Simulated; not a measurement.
Results of a calculation; reference values are marked as such.
Cf IV, 95 electrons, occupied as [Rn] 5f9.

Level of theory: scalar-relativistic Kohn-Sham, SCAN, spin-polarised, spherical densities, finite nucleus; open shells are filled with parallel spins first (spin-orbit coupling, left out, can overturn this in heavy ions); meta-GGA in the generalised Kohn-Sham scheme; Fermi nuclear charge, rms radius 5.84 fm (estimated from 0.836 A^(1/3) + 0.57 fm) (a radial shooting solver on a logarithmic mesh with Libxc functionals).

Energy parts (eV):
part                       energy
total                  -895699.27
kinetic                1082816.67
electron-nucleus      -2291702.71
Hartree                 327624.55
exchange-correlation    -14437.78

Orbitals (lengths in bohr, moments of r in powers of bohr; r(max) is where P^2 peaks):
orbital,occ.,eigenvalue (eV),r(max),<1/r>,<r^4>
1s up,1,-135656.2,0.007209,138.0,1.390e-07
1s down,1,-135656.2,0.007209,138.0,1.390e-07
2s up,1,-26062.44,0.04367,32.61,0.00001839
2s down,1,-26062.39,0.04367,32.61,0.00001839
2p up,3,-21143.45,0.03806,26.21,0.00001795
2p down,3,-21143.40,0.03806,26.21,0.00001795
3s up,1,-6751.120,0.1241,11.95,0.0006458
3s down,1,-6750.530,0.1241,11.95,0.0006457
3p up,3,-5401.062,0.1285,10.17,0.0008123
3p down,3,-5400.377,0.1285,10.17,0.0008122
3d up,5,-4337.399,0.1056,9.351,0.0006350
3d down,5,-4336.777,0.1055,9.351,0.0006349
4s up,1,-1812.659,0.2757,5.227,0.01261
4s down,1,-1812.169,0.2757,5.226,0.01262
4p up,3,-1371.455,0.2974,4.526,0.01809
4p down,3,-1371.027,0.2975,4.525,0.01809
4d up,5,-964.5502,0.3001,4.082,0.02240
4d down,5,-964.0227,0.3001,4.082,0.02237
4f up,7,-549.3019,0.2579,3.740,0.02344
4f down,7,-548.4537,0.2580,3.741,0.02337
5s up,1,-437.2393,0.5641,2.395,0.2112
5s down,1,-434.8212,0.5635,2.402,0.2104
5p up,3,-297.5115,0.6307,2.051,0.3512
5p down,3,-294.4782,0.6291,2.056,0.3520
5d up,5,-159.4951,0.7031,1.726,0.6772
5d down,5,-156.1141,0.7010,1.726,0.6880
5f up,7,-34.1555,0.8655,1.187,4.409
5f down,2,-30.8595,0.8701,1.172,5.030
6s up,1,-85.1879,1.185,1.023,4.982
6s down,1,-84.0506,1.184,1.017,5.112
6p up,3,-52.3641,1.424,0.8031,11.96
6p down,3,-51.1427,1.437,0.8011,12.26

The highest occupied level is 5f down at -30.859 eV. The electron density at the nucleus is 1.149e+07 e/bohr^3 (large components only). Summed over all electrons, <r^2> = 49.19 bohr^2, which gives a Langevin (diamagnetic) susceptibility term of -39 x 10^-6 cm^3/mol. The spin density at the nucleus is -43.24 e/bohr^3 (1s 0.10, 2s -5.12, 3s -23.98, 4s 23.35, 5s -80.40, 6s 42.80). For comparison, the ionisation energy in NIST's Atomic Spectra Database is 37.7 eV (semi-empirical). In exact Kohn-Sham theory the highest level is minus the ionisation energy, but local and semilocal functionals leave it too shallow, through self-interaction and a potential that decays too fast; potentials with the right tail come closer. The density falls to 0.001 e/bohr^3 at r = 3.36 bohr.

The calculation behind this took 0.3 s (wall time) on one thread (processor not recorded).
